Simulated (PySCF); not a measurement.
Isomers of C5H5NO, mass 95.037 u with the commonest isotopes. Method: CAM-B3LYP/def2-SVPD in PySCF (dipole) on a GFN2-xTB geometry, gas phase. One conformer each, none proved a minimum here; rigid rotors.

Question: Order these by rotational constant A, largest first.
A. `[O-][n+]1ccccc1`
B. `[H]/[N:1]=[CH:2]\[c:3]1[cH:4][cH:5][cH:6][o:7]1` with N1–C2–C3–C4 0°
C. `[CH2:1]=[C:2]=[C:3]=[CH:4][C:5]([NH2:6])=[O:7]` with C3–C4–C5–N6 0°

Answer: C (9358 MHz), B (8139 MHz), A (6009 MHz).

Question: Order these by dipole moment, smallest first.
A. `[OH:1][c:2]1[cH:3][cH:4][n:5][cH:6][cH:7]1` with H–O1–C2–C3 180° (4-hydroxypyridine)
B. `[CH2:1]=[C:2]=[C:3]=[CH:4][C:5]([NH2:6])=[O:7]` with C3–C4–C5–N6 0°
C. `[H]/[N:1]=[CH:2]\[c:3]1[cH:4][cH:5][cH:6][o:7]1` with N1–C2–C3–C4 0°
D. `[OH:1][c:2]1[cH:3][cH:4][cH:5][cH:6][n:7]1` with H–O1–C2–C3 180° (2-hydroxypyridine)
E. `[CH2:1]=[N:2][c:3]1[cH:4][cH:5][o:6][cH:7]1` with C1–N2–C3–C4 -149°
F. `[O-][n+]1ccccc1`

Answer: E (1.17 D), D (1.37 D), A (2.64 D), C (3.26 D), F (4.43 D), B (4.78 D).

Question: Order these by rotational constant B, largest first.
A. `[O-][N+]1=CC=CC=C1`
B. `[CH2:1]=[C:2]=[C:3]=[CH:4][C:5]([NH2:6])=[O:7]` with C3–C4–C5–N6 0°
C. `[OH:1][c:2]1[cH:3][cH:4][cH:5][n:6][cH:7]1` with H–O1–C2–C3 180°
D. `[H]/[N:1]=[CH:2]\[c:3]1[cH:4][cH:5][cH:6][o:7]1` with N1–C2–C3–C4 0°

Answer: A (2846 MHz), C (2713 MHz), D (2066 MHz), B (1284 MHz).

| SMILES | point group | Ia (u·Å²) | Ib (u·Å²) | Ic (u·Å²) | κ | μa (D) | μb (D) | μc (D) |
| --- | --- | --- | --- | --- | --- | --- | --- | --- |
| [H]/N=C\c1ccco1 | Cs | 62.09 | 244.65 | 306.75 | -0.87 | 3.10 | 1.02 | 0.00 |
| [O-][n+]1ccccc1 | C2v | 84.10 | 177.56 | 261.66 | -0.55 | 4.43 | 0.00 | 0.00 |
| Oc1ccccn1 | Cs | 85.60 | 181.09 | 266.69 | -0.55 | 1.29 | 0.46 | 0.00 |
| C=C=C=CC(N)=O | Cs | 54.00 | 393.60 | 447.60 | -0.96 | 4.26 | 2.17 | 0.02 |
| C=Nc1ccoc1 | C1 | 61.08 | 241.85 | 298.32 | -0.88 | 0.40 | 0.81 | 0.74 |
| Oc1cccnc1 | Cs | 85.57 | 186.25 | 271.82 | -0.58 | 1.03 | 0.65 | 0.01 |
| Oc1ccncc1 | Cs | 83.39 | 189.73 | 273.12 | -0.61 | 2.28 | 1.34 | 0.00 |

Run times: 7 timed runs behind this (TDDFT CAM-B3LYP/def2-SVPD; inputs of 12 atoms) took 27 to 43 s of wall time each (median 30 s), on one thread (processor not recorded).
